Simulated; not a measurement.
Reactions of C2H5Ga (`C=[CH][GaH2]`).

Computed with an electronic-structure code on PBE0-D4/def2-TZVP structures; ΔE is electronic, products minus reactants. CBS: MP2 limit from def2 TZ/QZ plus the TZ coupled-cluster correction, frozen cores. This one scheme is used for every species. Functionals use def2-TZVPP. B3LYP here is the variant with VWN-RPA as its local correlation; programs differ in this. For Br, Ga outer-core shells are correlated without core-valence functions, which leaves a few kJ/mol of doubt a bond. Scalar relativity is left out up to krypton. Each species was taken in one conformer, which may not be the lowest. Close contacts that the SMILES don't draw, and that count in the energies: O···Ga 2.33 Å in `C[B]([GaH2])CO`; S···Ga 2.77 Å in `[F][GaH][CH2]S`.

| reaction | B3LYP-D4 (eV) | HF/CBS(def2) (eV) | PBE0-D4 (eV) | B2PLYP (eV) | CCSD(T)/CBS(def2) (eV) |
| --- | --- | --- | --- | --- | --- |
| `C=[CH][GaH2]` + `[SiH3]CS` → `C=CSC[SiH3]` + `[GaH3]` | 0.27 | 0.40 | 0.25 | 0.34 | 0.38 |
| `C=[CH][GaH2]` + `CBCO` → `C[B]([GaH2])CO` + `C=C` | -0.05 | 0.14 | -0.09 | -0.01 | -0.07 |
| `C=[CH][GaH2]` + `[F][GaH][CH2]S` → `[F][GaH][GaH2]` + `C=CCS` | -0.28 | -0.34 | -0.27 | -0.22 | -0.14 |
| `C=[CH][GaH2]` + HBr → `[GaH2][Br]` + `C=C` | -1.50 | -1.70 | -1.50 | -1.51 | -1.45 |
| `C=[CH][GaH2]` + H₂ → `[GaH3]` + `C=C` | -0.21 | -0.46 | -0.21 | -0.23 | -0.14 |
| `C=[CH][GaH2]` + `CB(C)[SiH3]` → `[CH3][GaH2]` + `C=CB(C)[SiH3]` | -0.08 | -0.04 | -0.08 | -0.08 | -0.07 |
| `C=[CH][GaH2]` + `COCF` → `C=CCOCF` + `[GaH3]` | 0.26 | 0.22 | 0.24 | 0.29 | 0.31 |
| `C=[CH][GaH2]` + `F[SiH2]C=S` → `C=[CH][GaH][F]` + `[SiH3]C=S` | 0.28 | 0.34 | 0.28 | 0.28 | 0.33 |
| `C=[CH][GaH2]` + `[AlH2][SiH2][SiH3]` → `[AlH2][SiH2][SiH2][GaH2]` + `C=C` | -0.34 | -0.19 | -0.41 | -0.28 | -0.30 |
| `C=[CH][GaH2]` + `[SiH3][O][Al]([Cl])[Br]` → `[SiH3][O][Al]([Cl])[GaH2]` + `C=CBr` | 1.70 | 1.98 | 1.66 | 1.78 | 1.84 |

Largest T1 diagnostic: 0.015, for `[SiH3]C=S`.

Wall-clock times of runs on species here (2 to 14 atoms): PBE0-D4/def2-TZVPP single point (26 runs), 0.05 to 6 s each on 2 to 4 threads, plus one NVIDIA H100 GPU for one of the runs; PBE0-D4/def2-TZVP vibrational analysis (23 runs), 0.15 s to 3.9 min each on 2 to 4 threads, plus one NVIDIA H100 GPU for one of the runs. They ran on various AMD EPYC, Arm Neoverse and Intel Xeon processors (where recorded). Some hosts and some GPUs were shared with other jobs. The program was a development build.
